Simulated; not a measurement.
Q: Name a neutral molecule of B, C, O, Se and H with HOMO energy (PBE0/def2-TZVPP) between -8.10 and -7.80 eV and zero-point energy (PBE0-D4/def2-TZVP) between 101 and 117 kJ/mol (PBE0-D4/def2-TZVP geometry).

A: `B[Se]C=O` (-7.94 eV, 105.7 kJ/mol). Other molecules can fit too; these were computed, each in one conformer that needn't be the lowest.

Wall time of a run on this molecule: PBE0-D4/def2-TZVP vibrational analysis, 2.1 min. It ran on 2 threads of Arm Neoverse V1. Shared host; development build.
